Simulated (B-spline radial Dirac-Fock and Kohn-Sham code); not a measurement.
# Elastic scattering of 130 keV electrons by neutral polonium

Model: relativistic (Dirac) partial waves in the static field of the Dirac-Fock atom with Furness-McCarthy exchange, without polarisation or absorption potentials. Program: a radial atomic solver.

| θ (°) | dσ/dΩ (a₀²/sr) | Sherman function |
| --- | --- | --- |
| 0 | 874 | 0.000 |
| 0.5 | 456 | 0.000 |
| 1 | 157 | 0.000 |
| 2 | 32.0 | 0.000 |
| 4 | 4.35 | 0.000 |
| 8 | 0.462 | 0.001 |
| 12 | 0.116 | 0.002 |
| 16 | 0.0418 | 0.005 |
| 24 | 0.0100 | 0.016 |
| 32 | 0.00369 | 0.025 |
| 45 | 0.00120 | 0.014 |
| 60 | 0.000510 | -0.053 |
| 75 | 0.000275 | -0.164 |
| 90 | 0.000170 | -0.287 |
| 105 | 0.000116 | -0.392 |
| 120 | 8.51e-05 | -0.451 |
| 135 | 6.73e-05 | -0.440 |
| 150 | 5.70e-05 | -0.351 |
| 165 | 5.16e-05 | -0.195 |
| 180 | 5.00e-05 | 0.000 |

Problem. What integrated cross sections go with this distribution?

Solution. The total elastic cross section is 0.765 a₀², the first transport cross section 0.00387 a₀² and the second, weighted with (3/2) sin²θ, 0.00866 a₀². The mean deflection is ⟨1 − cos θ⟩ = 0.00506, and 0.076 % of the collisions scatter beyond 90°.

Values without a named source are computed, but for edge energies of neutral atoms, which are taken from tables.
